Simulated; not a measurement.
Reactions of CH₉BOSi₂ (`CB[SiH](O)[SiH3]`).

Computed with an electronic-structure code on PBE0-D4/def2-TZVP structures; ΔE is electronic, products minus reactants. CBS: MP2 limit from def2 TZ/QZ plus the TZ coupled-cluster correction, frozen cores. This one scheme is used for every species. Functionals use def2-TZVPP. Elements past krypton have def2 core potentials. For I outer-core shells are correlated without core-valence functions, which leaves a few kJ/mol of doubt a bond. Each species was taken in one conformer, which may not be the lowest.

```
                                                            reaction  ωB97M-V (eV)  PBE-D4 (eV)  ωB97X-V (eV)  CCSD/CBS(def2) (eV)  CCSD(T)/CBS(def2) (eV)
      `CB[SiH](O)[SiH3]` + `OB(S)Cl` → `[SiH3]OB(S)Cl` + `CB[SiH2]O`         -0.85        -0.54         -0.82                -0.90                   -0.86
                        `CB[SiH](O)[SiH3]` + H₂ → `CB[SiH2]O` + SiH₄         -0.24         0.00         -0.22                -0.26                   -0.19
                  `CB[SiH](O)[SiH3]` + H₂O → `CBO` + `O[SiH2][SiH3]`         -1.75        -1.58         -1.72                -1.69                   -1.67
                 `CB[SiH](O)[SiH3]` + H₂O → `O[SiH](O)[SiH3]` + `BC`         -1.33        -1.06         -1.31                -1.31                   -1.27
              `CB[SiH](O)[SiH3]` + `NBS` → `[SiH3]NBS` + `CB[SiH2]O`         -0.44        -0.17         -0.40                -0.47                   -0.44
                         `CB[SiH](O)[SiH3]` → `CB[SiH2]O` + `[SiH2]`          2.38         2.66          2.57                 2.39                    2.46
      `CB[SiH](O)[SiH3]` + `[SiH3]S` → `CBS[SiH3]` + `O[SiH2][SiH3]`         -1.15        -1.08         -1.13                -1.15                   -1.16
`CB[SiH](O)[SiH3]` + `O[SiH](O)F` → `CBO[SiH](O)F` + `O[SiH2][SiH3]`         -1.65        -1.46         -1.62                -1.64                   -1.62
                   `CB[SiH](O)[SiH3]` + H₂ → `B[SiH](O)[SiH3]` + CH₄         -0.18        -0.11         -0.20                -0.24                   -0.19
                      `CB[SiH](O)[SiH3]` + HI → `CB[SiH](O)I` + SiH₄         -1.17        -1.05         -1.10                -1.17                   -1.18
```

Largest T1 diagnostic: 0.014, for `[SiH2]`.

Wall-clock times of runs on species here (2 to 14 atoms): PBE-D4/def2-TZVPP single point (22 runs), 0.1 to 4 s each on 2 to 4 threads; B97M-V/def2-TZVPP single point (19 runs), 0.15 to 14 s each on 2 to 4 threads; CCSD(T)/def2-TZVPP single point (22 runs), 0.1 s to 13 min each on 2 to 4 threads, plus one NVIDIA H100 GPU for 3 of the runs; PBE0-D4/def2-TZVP vibrational analysis (19 runs), 0.15 s to 3.4 min each on 2 to 4 threads, plus one NVIDIA H100 GPU for one of the runs. They ran on various AMD EPYC and Arm Neoverse processors (where recorded). Some hosts and some GPUs were shared with other jobs. The program was a development build.
